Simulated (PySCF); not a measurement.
Isomers of C5H11FO3Si, mass 166.046 u with the commonest isotopes. Level of theory: PBE0/pcSseg-1 in PySCF (dipole) on a GFN2-xTB geometry, gas phase. One conformer each, none proved a minimum here; rigid rotors.

Problem. Order these by rotational constant C, smallest first.
A. `[CH3:1][C:2](=[O:3])[O:4][SiH2:5][O:6][C@@H:7]([CH3:8])[CH2:9][F:10]` with C1–C2–O4–Si5 176°, C2–O4–Si5–O6 171°, O4–Si5–O6–C7 73°, Si5–O6–C7–C8 -169°, O6–C7–C9–F10 73°
B. `[CH3:1][CH2:2][O:3][Si@H:4]1[O:5][CH2:6][C@@H:7]([F:8])[CH2:9][O:10]1` with C1–C2–O3–Si4 -178°, C2–O3–Si4–O5 160°, O3–Si4–O5–C6 141°, Si4–O5–C6–C7 19°, O5–C6–C7–F8 178°, C6–C7–C9–O10 58°
C. `[CH3:1][CH2:2][Si@@:3]1([F:4])[CH2:5][O:6][CH2:7][O:8][CH2:9][O:10]1` with C1–C2–Si3–F4 -53°, C2–Si3–C5–O6 123°, Si3–C5–O6–C7 -69°, C5–O6–C7–O8 57°, O6–C7–O8–C9 52°

Solution. B (502.3 MHz), A (556.9 MHz), C (841.1 MHz).

Problem. Order these by rotational constant B, smallest first.
A. `[CH3:1][CH2:2][O:3][Si@H:4]1[O:5][CH2:6][C@@H:7]([F:8])[CH2:9][O:10]1` with C1–C2–O3–Si4 -178°, C2–O3–Si4–O5 160°, O3–Si4–O5–C6 141°, Si4–O5–C6–C7 19°, O5–C6–C7–F8 178°, C6–C7–C9–O10 58°
B. `[CH3:1][C:2](=[O:3])[O:4][SiH2:5][O:6][C@@H:7]([CH3:8])[CH2:9][F:10]` with C1–C2–O4–Si5 176°, C2–O4–Si5–O6 171°, O4–Si5–O6–C7 73°, Si5–O6–C7–C8 -169°, O6–C7–C9–F10 73°
C. `[CH3:1][CH2:2][Si@@:3]1([F:4])[CH2:5][O:6][CH2:7][O:8][CH2:9][O:10]1` with C1–C2–Si3–F4 -53°, C2–Si3–C5–O6 123°, Si3–C5–O6–C7 -69°, C5–O6–C7–O8 57°, O6–C7–O8–C9 52°

Solution. A (546.6 MHz), B (634.5 MHz), C (858.1 MHz).

Problem. Order these by rotational constant A, largest first.
A. `[CH3:1][C:2](=[O:3])[O:4][SiH2:5][O:6][C@@H:7]([CH3:8])[CH2:9][F:10]` with C1–C2–O4–Si5 176°, C2–O4–Si5–O6 171°, O4–Si5–O6–C7 73°, Si5–O6–C7–C8 -169°, O6–C7–C9–F10 73°
B. `[CH3:1][CH2:2][Si@@:3]1([F:4])[CH2:5][O:6][CH2:7][O:8][CH2:9][O:10]1` with C1–C2–Si3–F4 -53°, C2–Si3–C5–O6 123°, Si3–C5–O6–C7 -69°, C5–O6–C7–O8 57°, O6–C7–O8–C9 52°
C. `[CH3:1][CH2:2][O:3][Si@H:4]1[O:5][CH2:6][C@@H:7]([F:8])[CH2:9][O:10]1` with C1–C2–O3–Si4 -178°, C2–O3–Si4–O5 160°, O3–Si4–O5–C6 141°, Si4–O5–C6–C7 19°, O5–C6–C7–F8 178°, C6–C7–C9–O10 58°

Solution. C (3481 MHz), A (2012 MHz), B (1721 MHz).

| SMILES | point group | Ia (u·Å²) | Ib (u·Å²) | Ic (u·Å²) | κ | μa (D) | μb (D) | μc (D) |
| --- | --- | --- | --- | --- | --- | --- | --- | --- |
| CC[Si@@]1(F)COCOCO1 | C1 | 293.62 | 588.93 | 600.82 | -0.96 | 0.96 | 1.79 | 1.89 |
| CCO[Si@H]1OC[C@@H](F)CO1 | C1 | 145.18 | 924.51 | 1006.16 | -0.97 | 0.81 | 0.80 | 0.70 |
| CC(=O)O[SiH2]O[C@@H](C)CF | C1 | 251.18 | 796.53 | 907.52 | -0.89 | 2.86 | 1.92 | 1.66 |

Timing: 3 timed runs behind this (PBE0/pcSseg-1 NMR shielding; inputs of 21 atoms) needed 89 s to 1.9 min of wall time each, on one thread of Arm Neoverse N1. The hosts were shared with other jobs, which can slow a run.
